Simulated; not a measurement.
Reaction (hydrogenolysis of a B–O bond): `N#COBO` + H₂ → `BOC#N` + H₂O

Gas-phase electronic energies from the program, PBE0-D4/def2-TZVP geometries. CCSD(T)/CBS adds triple-zeta CCSD(T) − MP2 to the extrapolated MP2 energy (def2 sets, frozen cores). This one scheme is used for every species. DFT in def2-TZVPP. B3LYP here is the variant with VWN-RPA as its local correlation; programs differ in this. HSE06 is defined as in plane-wave codes. One conformer a species, not always the lowest.

`N#COBO`:

```xyz
7

N    -0.100   -1.788   -2.218
C     0.034   -1.344   -1.162
O     0.198   -0.904    0.032
B    -0.017    0.439    0.352
O     0.198    0.734    1.637
H    -0.362    1.205   -0.494
H     0.048    1.657    1.853
```

H₂:

Z-matrix (Å, degrees):
```
H
H 1 0.746
```

`BOC#N`:

Cartesian coordinates in Å:
```
B 0.126 0.740 -0.656
O -0.563 0.212 0.419
C -0.271 -0.931 0.939
N -0.056 -1.943 1.444
H 1.027 0.121 -1.126
H -0.264 1.801 -1.019
```

H₂O:

```xyz
3

O     0.238   -0.251    0.178
H    -0.721   -0.263    0.170
H     0.483    0.513   -0.348
```

```csv
level,ΔE (kcal/mol),difference from CCSD(T)/CBS
LDA (SPW92),34.2,5.0
revPBE-D4,31.1,1.9
r2SCANh-D4,32.5,3.3
HSE06-D4,30.6,1.4
ωB97X-V,30.4,1.2
revPBE,29.6,0.4
BLYP,30.4,1.2
B3LYP,30.2,1.0
r2SCAN0,31.8,2.6
BHLYP,29.9,0.7
HF/def2-SVP,30.8,1.6
SCS-MP2/def2-TZVPP,29.9,0.7
CCSD/def2-TZVPP,29.2,0.0
HF/def2-QZVPP,27.9,-1.3
SCS-MP2/def2-QZVPP,29.5,0.3
HF/CBS(def2),27.8,-1.4
CCSD(T)/CBS,29.2,0
```

Largest T1 diagnostic among the species: 0.016.

From r2SCAN to r2SCAN0 (25 % exact exchange), in def2-TZVPP and without D4, ΔE moves by −0.9 kcal/mol. At CCSD(T), def2-SVP lies +5.4 kcal/mol from the extrapolated value and def2-TZVPP +0.7 kcal/mol. The D4 term adds +0.8 kcal/mol with B3LYP and +0.4 kcal/mol with PBE0; it sums over pairs of atoms, weighted by their polarisabilities, and B3LYP, whose exchange is more repulsive, gets the larger term.

CCSD(T)/CBS has its own doubt, a few kJ/mol and more with outer-core shells, so smaller differences from it don't rank the levels.

Wall times of runs on species here (2 to 7 atoms): CCSD(T)/def2-SVP single point (4 runs), 0.1 to 3.2 s each; CCSD(T)/def2-QZVPP single point (2 runs), 0.15 to 1.4 s each; PBE0-D4/def2-TZVPP single point (4 runs), 0.05 to 2.5 s each; wB97X-V/def2-TZVPP single point (4 runs), 0.15 to 7 s each; CCSD(T)/def2-TZVPP single point (4 runs), 0.1 to 66 s each; PBE0-D4/def2-TZVP vibrational analysis (4 runs), 0.15 to 87 s each. They ran on 2 threads of Arm Neoverse V1 (where recorded). Some hosts were shared with other jobs. The program was a development build.
